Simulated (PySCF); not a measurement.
Calculation: PBE-D3(BJ)/def2-TZVP // B3LYP-D3(BJ)/def2-SVP (PySCF). All species are isolated molecules in the gas phase. One relaxed conformer stands for a flexible species; it need not be the lowest. Delta-SCF ions had no search for a lower state. Excitations are Tamm–Dancoff values on a coarser integration grid. The basis has no diffuse functions, so Rydberg states are missing or too high.

Reference species (SMILES): `C(C[C@H]([SiH3])CC)(F)(F)F` (C–C–C–Si torsion -63°, Si–C–C–C torsion -64°) (neutral, multiplicity 1).

The T1 excitation (TDA) is 6.84 eV and the LUMO comes out as -0.16 eV. The HOMO–LUMO gap comes out as 7.08 eV and the vertical ionisation energy (Delta-SCF) is 10.03 eV.

After one change: the T1 excitation (TDA) increases by 0.30 eV; the LUMO decreases by 0.07 eV; the HOMO–LUMO gap goes up by 0.33 eV; the vertical ionisation energy (Delta-SCF) goes up by 0.27 eV.

Name the change that produced these shifts. The new species is one of these.
A) `C[C@@H]([SiH3])CCC(F)(F)F` (Si–C–C–C torsion -63°, C–C–C–C torsion -176°)
B) `C[C@@H]([SiH3])[C@H](C)C(F)(F)F` (Si–C–C–C torsion 66°)
C) `CCC[C@@H]([SiH3])C(F)(F)F` (C–C–C–C torsion 176°, C–C–C–Si torsion 59°)
D) `C[C@H]([C@@H](C)[SiH3])C(F)(F)F` (C–C–C–Si torsion 71°)

C, `CCC[C@@H]([SiH3])C(F)(F)F` (C–C–C–C torsion 176°, C–C–C–Si torsion 59°)
